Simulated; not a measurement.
The same group exchange along the group B, Al, Ga, In.

Isolated molecules relaxed with PBE0-D4/def2-TZVP; ΔE leaves out vibrations. CCSD(T)/CBS is the MP2 limit (def2-TZVPP, def2-QZVPP) plus CCSD(T) − MP2 in def2-TZVPP, frozen cores. This one scheme is used for every species. DFT in def2-TZVPP. def2 core potentials past Kr. For Ga, In outer-core shells are correlated without core-valence functions, which leaves a few kJ/mol of doubt a bond. Scalar relativity is left out up to krypton. Each species was taken in one conformer, which may not be the lowest.

```
                                                                  reaction  revPBE-D4 (eV)  HF/CBS(def2) (eV)  CCSD(T)/CBS(def2) (eV)
                 `CBCl` + `CN([SiH3])[SiH3]` → `C[SiH2]N(C)[SiH3]` + `BCl`            0.13               0.14                    0.10
`[CH3][AlH][Cl]` + `CN([SiH3])[SiH3]` → `C[SiH2]N(C)[SiH3]` + `[AlH2][Cl]`            0.02               0.03                    0.03
`[CH3][GaH][Cl]` + `CN([SiH3])[SiH3]` → `C[SiH2]N(C)[SiH3]` + `[Cl][GaH2]`           -0.08              -0.06                   -0.02
`[CH3][InH][Cl]` + `CN([SiH3])[SiH3]` → `C[SiH2]N(C)[SiH3]` + `[Cl][InH2]`           -0.19              -0.18                   -0.12
```

Largest T1 diagnostic: 0.014, for `[Cl][InH2]`.

Wall-clock times of runs on species here: PBE0-D4/def2-TZVP vibrational analysis (10 runs), 2.9 s to 2.6 min each. They ran on 2 to 4 threads of various AMD EPYC, Arm Neoverse and Intel Xeon processors (where recorded), plus one NVIDIA H100 GPU for one of the runs. Some shared hosts and GPUs; development build.
